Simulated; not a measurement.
Values are calculated unless marked as measured or tabulated.
Rf V, 100 electrons, occupied as [Rn] 5f14.

Code: a radial shooting solver on a logarithmic mesh with Libxc functionals. Model: Dirac Kohn-Sham, HCTH/407, spin-unpolarised, spherical densities, finite nucleus; Fermi nuclear charge, rms radius 5.95 fm (estimated from 0.836 A^(1/3) + 0.57 fm).

Energy parts (eV):
part                       energy
total                 -1053851.00
kinetic                1397536.41
electron-nucleus      -2816167.09
Hartree                 381739.55
exchange-correlation    -16959.87

Orbitals (lengths in bohr, moments of r in powers of bohr; r(90%) holds 90 % of the orbital's charge):
| orbital | occ. | eigenvalue (eV) | <r^4> | r(90%) | <r^2> |
|---|---|---|---|---|---|
| 1s1/2 | 2 | -157121.9 | 9.906e-08 | 0.0212 | 0.0001815 |
| 2s1/2 | 2 | -30875.10 | 0.00001250 | 0.0741 | 0.002613 |
| 2p1/2 | 2 | -29972.75 | 6.792e-06 | 0.0632 | 0.001736 |
| 2p3/2 | 4 | -22783.36 | 0.00001645 | 0.0792 | 0.002887 |
| 3s1/2 | 2 | -8120.432 | 0.0004450 | 0.180 | 0.01705 |
| 3p1/2 | 2 | -7691.133 | 0.0003660 | 0.172 | 0.01506 |
| 3p3/2 | 4 | -5981.798 | 0.0006937 | 0.202 | 0.02104 |
| 3d3/2 | 4 | -5306.642 | 0.0004244 | 0.179 | 0.01553 |
| 3d5/2 | 6 | -4988.567 | 0.0005038 | 0.187 | 0.01708 |
| 4s1/2 | 2 | -2241.869 | 0.008529 | 0.374 | 0.07721 |
| 4p1/2 | 2 | -2037.902 | 0.008372 | 0.373 | 0.07562 |
| 4p3/2 | 4 | -1565.114 | 0.01465 | 0.429 | 0.1006 |
| 4d3/2 | 4 | -1244.230 | 0.01432 | 0.429 | 0.09691 |
| 4d5/2 | 6 | -1162.275 | 0.01653 | 0.444 | 0.1043 |
| 4f5/2 | 6 | -738.8885 | 0.01459 | 0.432 | 0.09226 |
| 4f7/2 | 8 | -715.5612 | 0.01560 | 0.439 | 0.09561 |
| 5s1/2 | 2 | -560.8846 | 0.1333 | 0.741 | 0.3092 |
| 5p1/2 | 2 | -473.9774 | 0.1506 | 0.765 | 0.3260 |
| 5p3/2 | 4 | -346.9919 | 0.2677 | 0.883 | 0.4342 |
| 5d3/2 | 4 | -219.9048 | 0.3924 | 0.974 | 0.5128 |
| 5d5/2 | 6 | -201.3283 | 0.4621 | 1.01 | 0.5558 |
| 5f5/2 | 6 | -58.6057 | 1.859 | 1.42 | 0.9936 |
| 5f7/2 | 8 | -55.5475 | 2.110 | 1.47 | 1.054 |
| 6s1/2 | 2 | -116.0848 | 2.957 | 1.61 | 1.441 |
| 6p1/2 | 2 | -88.6748 | 4.366 | 1.78 | 1.729 |
| 6p3/2 | 4 | -67.2035 | 8.897 | 2.13 | 2.465 |

The highest occupied level is 5f7/2 at -55.548 eV. For comparison, the ionisation energy in NIST's Atomic Spectra Database is 64 eV (theoretical). In exact Kohn-Sham theory the highest level is minus the ionisation energy, but local and semilocal functionals leave it too shallow, through self-interaction and a potential that decays too fast; potentials with the right tail come closer. The electron density at the nucleus is 1.717e+07 e/bohr^3. Summed over all electrons, <r^2> = 42.36 bohr^2, which gives a Langevin (diamagnetic) susceptibility term of -33.5 x 10^-6 cm^3/mol. The density falls to 0.001 e/bohr^3 at r = 3.06 bohr.

Time and hardware: the calculation behind this took 0.27 s (wall time) on one thread (processor not recorded).
